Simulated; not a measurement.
All-electron atom: Es XIII in [Hg] 5f(5/2: 5, 7/2: 0) 6p(1/2: 2, 3/2: 0). Calculated with a radial shooting solver on a logarithmic mesh with Libxc functionals: Dirac Kohn-Sham, relativistic LDA (MacDonald-Vosko exchange, VWN5 correlation), spin-unpolarised, spherical densities, finite nucleus; Fermi nuclear charge, rms radius 5.85 fm (estimated from 0.836 A^(1/3) + 0.57 fm).

Normalised radial functions P(r) = r R(r) (large component), r in bohr:

```
   r/bohr * 5d5/2, o 5f5/2, + 5f7/2 (the largest magnitude, 1.35, reaches the edge; | marks zero, & curves that meet)
 0.001845                             &
 0.002442                             &
 0.003256                             &
 0.004343                             &
 0.005793                             &
 0.007665                             &
  0.01022                             &
  0.01363                             &*
  0.01804                             &*
  0.02406                             & *
  0.03209                             &   *
   0.0428                             |&     *
  0.05664                             |+o      *
  0.07554                             |  &       *
   0.1007                             |     &   *
   0.1333                             |  *     +o
   0.1778                     *       |           +o
   0.2371             *               |           &
   0.3163                  *          |     &
   0.4185                        o+   |     *
   0.5582            &                |                      *
   0.7444      &                      |                          *
    0.985        &                    |                  *
    1.314               +o            |       *
    1.752                       &     | *
    2.337                            &*
    3.092                             &
    4.124                             &
```

5d5/2: eigenvalue -329.44 eV, 2 radial nodes at r = 0.144, 0.385 bohr, <r> = 0.747 bohr, 90 % of the charge inside 1.08 bohr. 5f5/2: eigenvalue -200.63 eV, 1 radial node at r = 0.371 bohr, <r> = 0.899 bohr, 90 % of the charge inside 1.34 bohr. 5f7/2 (empty): eigenvalue -197.93 eV, 1 radial node at r = 0.377 bohr, <r> = 0.912 bohr, 90 % of the charge inside 1.36 bohr.

Cost: the calculation behind this needed 0.26 s of wall time on one thread (processor not recorded).
